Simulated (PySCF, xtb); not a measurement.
C2H7FSi3, SMILES F[SiH2]C#C[SiH2][SiH3].

xtb with GFN2-xTB at its own geometry gives an orbital gap of 3.61 eV and a dipole moment of 1.85 D.

Geometry optimised at r2SCAN-D4/def2-SVP. The structure was generated by enumeration, and PubChem lists no compound with its InChIKey, so it may never have been made.

What does HF/def2-TZVP in PySCF give? (An estimate is asked for; the answer gives what the named calculation found.)

gap 12.61 eV (levels -10.56 and 2.05 eV), dipole 1.65 D.
